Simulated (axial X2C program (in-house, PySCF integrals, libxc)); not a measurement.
## Spin–orbit effects down a group: molecules with Na, HF

All values come from calculations with an in-house relativistic program for diatomic molecules, spin-free (one-electron X2C) or two-component (2c: spin–orbit coupling with atomic mean-field Coulomb and Gaunt terms, which also bring small scalar terms), in Dyall basis sets with cores contracted in-house; open shells are unrestricted.

Basis sets: At dyall-cv3z, Cl dyall-av3z, F dyall-av3z, I dyall-cv3z, Na dyall-cv3z.

```
molecule  spin-free state  Re (Å)  ωe (cm⁻¹)  De (eV)  2c state  Re 2c (Å)  ωe 2c (cm⁻¹)  De 2c (eV)
     NaF   M_S = 0, Λ = 0   1.921      548.2     2.90     Ω = 0      1.921         548.1        2.89
    NaCl   M_S = 0, Λ = 0   2.388      358.6     3.02     Ω = 0      2.389         358.5        2.96
     NaI   M_S = 0, Λ = 0   2.754      252.9     2.41     Ω = 0      2.756         251.9        2.11
    NaAt   M_S = 0, Λ = 0   2.831      234.7     2.15     Ω = 0      2.849         227.1        1.39
```

(1) Work out the shifts from the spin-free to the two-component result.

Each entry is the lowest single determinant of a limited PBE0 search at one distance. De goes to single-determinant-based atoms at the same level (for ions the charge split of lowest energy) and is withheld (n/a) where an atom does not fit its ground term or J level. Main or longest-lived isotopes.

## Answers

(1) 

| molecule | 2c state | ΔRe (Å) | Δωe (cm⁻¹) | ΔDe (eV) |
| --- | --- | --- | --- | --- |
| NaF | Ω = 0 | 0.000 | -0.1 | -0.01 |
| NaCl | Ω = 0 | 0.001 | -0.1 | -0.06 |
| NaI | Ω = 0 | 0.002 | -1.0 | -0.30 |
| NaAt | Ω = 0 | 0.018 | -7.6 | -0.76 |

Shifts of one unit in the last digit are rounding.

Run times: 8 timed runs behind this (inputs of 2 atoms) took 0.39 to 5.7 s of wall time each (median 1.1 s), on one thread of various Arm Neoverse and Intel Xeon processors. The hosts were shared with other jobs.
